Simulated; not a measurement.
Basis sets compared for `CCCCCCCC[Si](C)(C)Cl`. Total charge 0; singlet. Geometry PBE-D4/def2-SVP. The program on 4 threads of Arm Neoverse V1 on a shared host; times are rough, and most runs start from earlier orbitals.

```csv
atom,x (Å),y (Å),z (Å)
C1,0.0915,4.1691,2.0457
C2,1.1641,3.6671,1.0749
C3,0.7118,3.6012,-0.3931
C4,-0.4942,2.6931,-0.6791
C5,-0.2901,1.2202,-0.3073
C6,-1.4617,0.3192,-0.7132
C7,-1.3230,-1.1503,-0.2869
C8,-0.1370,-1.8920,-0.9246
Si9,-0.0152,-3.7286,-0.5018
C10,1.4559,-4.5247,-1.3650
C11,0.0372,-4.0182,1.3582
Cl12,-1.7674,-4.6545,-1.2313
H13,-0.2968,5.1637,1.7387
H14,-0.7768,3.4798,2.0990
H15,0.4919,4.2711,3.0750
H16,2.0545,4.3300,1.1373
H17,1.5211,2.6656,1.4031
H18,0.4736,4.6313,-0.7414
H19,1.5704,3.2636,-1.0160
H20,-1.3956,3.0812,-0.1533
H21,-0.7377,2.7589,-1.7628
H22,-0.1274,1.1243,0.7903
H23,0.6489,0.8567,-0.7827
H24,-1.5966,0.3677,-1.8181
H25,-2.3996,0.7314,-0.2782
H26,-1.2365,-1.1972,0.8225
H27,-2.2605,-1.6918,-0.5389
H28,0.8314,-1.4302,-0.6241
H29,-0.1818,-1.8075,-2.0340
H30,1.3946,-4.3828,-2.4628
H31,2.4046,-4.0702,-1.0088
H32,1.4951,-5.6134,-1.1598
H33,0.0927,-5.1014,1.5873
H34,0.9268,-3.5228,1.8016
H35,-0.8684,-3.6094,1.8496
```

Binding counts from free atoms (C triplet, Si triplet, Cl doublet, H doublet) in the same basis, without a counterpoise term.

```json
{"level": "PBE-D4/def2-SVP", "functions": "291", "energy (Eh)": "-1143.3038", "HOMO (eV)": "-6.58", "LUMO (eV)": "0.57", "binding per atom (eV)": "4.20", "wall time": "6 s"}
{"level": "PBE0-D4/def2-SVP", "functions": "291", "energy (Eh)": "-1143.4614", "HOMO (eV)": "-7.93", "LUMO (eV)": "1.39", "binding per atom (eV)": "4.17", "wall time": "13 s"}
```

Problem. Estimate the rows for PBE-D4/def2-TZVP (with forces), PBE0-D4/def2-TZVP (with forces).

Solution. 
```json
{"level": "PBE-D4/def2-TZVP (with forces)", "functions": "522", "energy (Eh)": "-1143.9906", "HOMO (eV)": "-6.70", "LUMO (eV)": "0.01", "binding per atom (eV)": "4.17", "wall time": "16 s"}
{"level": "PBE0-D4/def2-TZVP (with forces)", "functions": "522", "energy (Eh)": "-1144.1336", "HOMO (eV)": "-7.98", "LUMO (eV)": "0.79", "binding per atom (eV)": "4.13", "wall time": "51 s"}
```
